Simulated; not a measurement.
Ideal-gas functions of CH2BF3O (`OC(F)B(F)F`) at 298.15 K and 1 bar, from a frequency run at PBE0-D4/def2-TZVP.

Molar mass 97.83 g/mol, point group C1 (symmetry number 1), electronic degeneracy 1, moments of inertia 98.576, 181.506, 245.391 u Å². Harmonic wavenumbers (cm⁻¹, unscaled): 20, 178, 232, 346, 402, 516, 562, 680, 797, 1050, 1139, 1220, 1298, 1365, 1465, 1501, 3010, 3839.

Use S(trans) = R[1.5 ln M + 2.5 ln T − 1.1517]; rotational temperatures θ = 24.2544 K / I; S(rot) = R[ln(√π/σ · √(T³/θAθBθC)) + 1.5]; for each mode x = 1.438777 ν̃/T, S = R[x/(eˣ − 1) − ln(1 − e⁻ˣ)] and H = RT x/(eˣ − 1); 1 cm⁻¹ = 0.0119627 kJ/mol; R = 8.31446 J/(mol·K).

Q: By hand: the entropy, in J/(mol·K).

A: Translation 166.0. Rotation: θ = 0.246, 0.1336, 0.0988 K, giving 112.1. Vibration, mode by mode: 27.76, 9.83, 7.80, 4.96, 4.00, 2.59, 2.18, 1.38, 0.88, 0.32, 0.22, 0.16, 0.12, 0.09, 0.06, 0.05, 0.00, 0.00, in all 62.4. Electronic 0.0. Sum 340.5 J/(mol·K).

Q: By hand: H − E and G − E in kJ/mol, counted from the electronic energy.

A: Zero-point energy ½ × 19620 × 0.0119627 = 117.4; thermal vibration 8.9; translation, rotation and pV give 4 RT = 9.9. H − E = 136.2 kJ/mol, and G − E = 136.2 − 298.15 × 340.5/1000 = 34.7 kJ/mol.

Vibration gives 18 % of the entropy, 27.8 J/(mol·K) of it from the mode under 150 cm⁻¹: soft modes count most, and the harmonic formula is weakest for them. The sum counts one conformer and one mirror image; others add a mixing term.

Wall-clock times of runs on this molecule (8 atoms): PBE0-D4/def2-TZVP relaxation, 52 s; PBE0-D4/def2-TZVP vibrational analysis, 83 s. They ran on 4 threads of Arm Neoverse V1. The hosts were shared, and the program was a development build.
